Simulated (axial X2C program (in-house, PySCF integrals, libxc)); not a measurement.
**Curves of FmF²⁺ from open-shell CI on f11 s0**

Computed with an in-house all-electron X2C program for linear molecules (integrals from PySCF): two-component X2C with atomic mean-field Coulomb terms (Gaunt term off), basis Fm dyall-v3z, F dyall-v3z (cores contracted in-house). Orbitals come from Hartree–Fock averaged over the configuration Fm f11 s0; CI then distributes these electrons over the f, s shells of Fm.

Scan along the bond; masses Fm 257.095 u, F 18.998 u. Energies in cm⁻¹ from the lowest point; levels are followed by energy order within each Ω. Lowest level at 1.895 Å: 100% f11.

```tsv
R (Å)	(1)Ω=1/2	(1)Ω=3/2	(1)Ω=5/2	(1)Ω=7/2	(1)Ω=9/2	(1)Ω=11/2	(1)Ω=13/2
1.762	3284	3336	3408	3446	3433	3485	4011
1.829	740	796	879	943	970	1057	1525
1.895	0	58	147	227	283	392	813
1.971	737	795	887	979	1057	1180	1557
2.047	2681	2738	2831	2929	3020	3152	3493
2.132	5817	5871	5962	6063	6162	6298	6606
2.236	10499	10549	10635	10735	10839	10976	11252
```

Task: Fit the curves (1)Ω=1/2, (1)Ω=3/2, (1)Ω=5/2, (1)Ω=7/2, (1)Ω=9/2, (1)Ω=11/2, (1)Ω=13/2 near their minima.

Result: From the open-shell CI curves, Te from the lowest:

```
    level  Te (cm⁻¹)  Re (Å)  ωe (cm⁻¹)
 (1)Ω=1/2          0   1.896      749.8
 (1)Ω=3/2         58   1.896      749.5
 (1)Ω=5/2        147   1.896      748.9
 (1)Ω=7/2        228   1.895      748.4
 (1)Ω=9/2        283   1.894      747.8
(1)Ω=11/2        392   1.893      747.0
(1)Ω=13/2        813   1.895      745.6
```

Without dynamic correlation distances can be off by several hundredths of an Å (long for ionic bonds, short for multiple bonds) and the wavenumbers are rough.

The 7 lowest curves are shown; the next is (1)Ω=15/2, from 2077 cm⁻¹.

Dynamic correlation is missing, so gaps between terms are too wide and other configurations may lie lower; the lowest level listed is that of this model, not necessarily the ground state. At most 4 roots were kept for each Ω > 0 (twice that for Ω = 0) within 2.2 eV of the lowest, so higher up levels can be missing between those listed; levels with Ω > 0 are doubly degenerate and listed once, Ω = 0 levels singly. States that fill the shells left empty in the average are placed too high.

Time and hardware: 9 timed runs behind this (inputs of 2 atoms) took 1.6 to 35 s of wall time each (median 1.9 s), on one thread of Arm Neoverse V1. The hosts were shared with other jobs, which can slow a run.
